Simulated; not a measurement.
closo-1,2-C2B3 (C₂H₅B₃). Total charge 0; singlet. Geometry r2SCAN-D4/def2-SVP, basis def2-TZVP.

| run | HOMO (eV) | LUMO (eV) |
| --- | --- | --- |
| A | -10.01 | 1.59 |
| B | -6.67 | -1.55 |
| C | -6.83 | -1.31 |
| D | -6.48 | -1.40 |
| E | -7.74 | -0.59 |
| F | -9.02 | 0.54 |

Another isomer (singlet) lies 1.50 eV lower at PBE0-D4/def2-TZVP; other spin states weren't run for this one.

**Question.** The runs used BLYP, CAM-B3LYP, PBE, PBE0, r2SCAN, ωB97X-V. Estimate which is which.

**Answer.** A ωB97X-V (range-separated); B PBE (0 % exact exchange); C r2SCAN (0 % exact exchange); D BLYP (0 % exact exchange); E PBE0 (25 % exact exchange); F CAM-B3LYP (range-separated). Exact exchange lowers occupied and raises empty levels; among semilocal functionals meta-GGAs tend to open the gap a little, and such runs are hard to tell apart. The gap grows from 5.08 eV (BLYP) to 11.60 eV (ωB97X-V).

Timing: 6 timed runs behind this (inputs of 10 atoms) needed 2.6 to 9 s of wall time each (median 3.6 s), on 2 threads of Arm Neoverse V1. The hosts were shared, and the program was a development build.
